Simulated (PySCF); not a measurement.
## Removing the step error of a finite difference

System: C2H8O2Si (SMILES CO[SiH](C)O), singlet, at a GFN2-xTB geometry. Level: CAMB3LYP/6-31G, polarisability in PySCF. Sums are taken with unrounded values, so a last digit can differ.

Second differences of the energy in a field along z gave a polarisability along z of 41.371 bohr³ at step 0.02 and 41.579 bohr³ at step 0.05 (atomic units).

**Question.** Extrapolate to zero step.

**Answer.** The leading error of a symmetric difference goes as h², so A(h) = A0 + c h². Then c = (41.579 - (41.371))/(0.05² - 0.02²) = 99.2 (atomic units) and A0 = 41.371 - c × 0.02² = 41.331 bohr³. The analytic value from the same program and level is 41.332 bohr³: the smaller step missed it by 0.039, the extrapolation by -0.001.
